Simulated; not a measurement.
Am III, configuration [Rn] 5f7. All-electron calculation, scalar-relativistic Kohn-Sham, SOGGA, spin-polarised, spherical densities, finite nucleus; open shells are filled with parallel spins first (spin-orbit coupling, left out, can overturn this in heavy ions); Fermi nuclear charge, rms radius 5.9048 fm. Program: a radial shooting solver on a logarithmic mesh with Libxc functionals.

Unscreened Slater integrals over Kohn-Sham orbitals (eV). They are taken over the spin-up orbitals. Empty in this configuration: 7s.

| integral | value |
|---|---|
| F0(5f,5f) | 19.120 |
| F2(5f,5f) | 9.3399 |
| F4(5f,5f) | 6.0375 |
| F6(5f,5f) | 4.4100 |
| F0(5f,6p) | 15.811 |
| F2(5f,6p) | 7.1488 |
| G2(5f,6p) | 5.0000 |
| G4(5f,6p) | 3.6340 |
| F0(5f,6s) | 18.174 |
| G3(5f,6s) | 5.9032 |
| F0(5f,5d) | 22.845 |
| F2(5f,5d) | 10.573 |
| F4(5f,5d) | 6.7425 |
| G1(5f,5d) | 12.398 |
| G3(5f,5d) | 7.6366 |
| G5(5f,5d) | 5.4406 |
| F0(5f,7s) | 8.9778 |
| G3(5f,7s) | 0.65267 |
| F0(6p,6p) | 14.261 |
| F2(6p,6p) | 7.7948 |
| F0(6p,6s) | 15.628 |
| G1(6p,6s) | 9.6514 |
| F0(6p,5d) | 17.456 |
| F2(6p,5d) | 5.7202 |
| G1(6p,5d) | 1.6573 |
| G3(6p,5d) | 1.5822 |
| F0(6p,7s) | 8.6953 |
| G1(6p,7s) | 0.96179 |
| F0(6s,6s) | 17.693 |
| F0(6s,5d) | 20.856 |
| G2(6s,5d) | 3.5942 |
| F0(6s,7s) | 8.9281 |
| G0(6s,7s) | 0.39589 |
| F0(5d,5d) | 29.596 |
| F2(5d,5d) | 15.671 |
| F4(5d,5d) | 10.680 |
| F0(5d,7s) | 9.3083 |
| G2(5d,7s) | 0.34729 |
| F0(7s,7s) | 7.1866 |

Derived for the open shells (J is the average intra-shell exchange parameter used in DFT+U). 5f: F4/F2 = 0.646, F6/F2 = 0.472, J = (286 F2 + 195 F4 + 250 F6)/6435 = 0.7694 eV.

Time and hardware: the calculation behind this needed 0.35 s of wall time on one thread (processor not recorded).
